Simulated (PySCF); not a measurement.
Two-dimensional NMR puzzle

Compound of formula C8H9Cl. Correlations simulated from computed shifts and the bond graph:

HSQC (one-bond C–H):
```
  δH     δC
7.20  135.3
7.14  135.2
7.14  132.5
6.97  131.8
2.43   34.5
1.16   21.8
```

COSY cross peaks (H two or three bonds apart, from the bond graph; peaks can be absent where the dihedral angle is near 90°):
```
  δH    δH
7.20  7.14
7.20  6.97
2.43  1.16
```

HMBC (two and three bonds, from the bond graph):
```
  δH                                δC
7.20        153.9, 147.9, 132.5, 131.8
7.14  153.9, 147.9, 132.5, 131.8, 34.5
7.14        147.9, 135.3, 135.2, 131.8
6.97  153.9, 135.3, 135.2, 132.5, 34.5
2.43         153.9, 135.2, 131.8, 21.8
1.16                       153.9, 34.5
```

Carbons without hydrogens: δ 153.9, 147.9.

- NMR shieldings at B3LYP/pcSseg-1/GIAO
- PBE0-D3(BJ)/def2-SVP structure
- program: PySCF 2.14
- one conformer, no solvent, averaged over atoms made equivalent by symmetry, fast rotation or ring inversion, relativity neglected

Scale: $^{1}$H (σ = 31.38 ppm) and $^{13}$C (σ = 179.24 ppm) vs TMS (reference shieldings calculated alike).

Exchangeable hydrogens are left out of these lists.

Task: Work out the connectivity.

Result: 1-chloro-3-ethylbenzene (SMILES c1c(CC)cccc1Cl).

Numbering as in the mapped SMILES `[CH3:1][CH2:2][c:3]1[cH:4][cH:5][cH:6][c:7]([Cl:8])[cH:9]1`. Each H is labelled by its parent atom.

δC 153.9 is C3, a substituted aromatic carbon. δC 147.9 is C7, an aromatic carbon bearing chlorine. δC 135.3 is C5, an aromatic CH (δH 7.20). δC 135.2 is C9, an aromatic CH (δH 7.14). δC 132.5 is C6, an aromatic CH (δH 7.14). δC 131.8 is C4, an aromatic CH (δH 6.97). δC 34.5 is C2, an sp3 CH2 on an aromatic ring (δH 2.43). δC 21.8 is C1, a methyl carbon (δH 1.16). HMBC from δH 7.20 reaches the proton-free carbons C3, C7. HMBC from δH 7.14 reaches the proton-free carbons C3, C7. HMBC from δH 7.14 reaches the proton-free carbon C7. HMBC from δH 6.97 reaches the proton-free carbon C3. COSY links 7.20–7.14, 7.20–6.97, 2.43–1.16.

The data come from this structure; uniqueness wasn't tested.

Carbons that carry Cl, above all several Cl atoms, come out too deshielded, partly because spin–orbit coupling is missing. Shifts are as computed. Against solution values, carbons near 30 ppm lie about +2 ppm off and those near 130 ppm about +6 ppm. Of 1211 compounds with measured shifts, 218 miss one by over three times the rms of a fit or turn the order of signals round; such compounds aren't used in these exercises.

Cost: the B3LYP/pcSseg-1 NMR shielding run behind this (18 atoms in its input) took 30 s on one thread (processor not recorded).
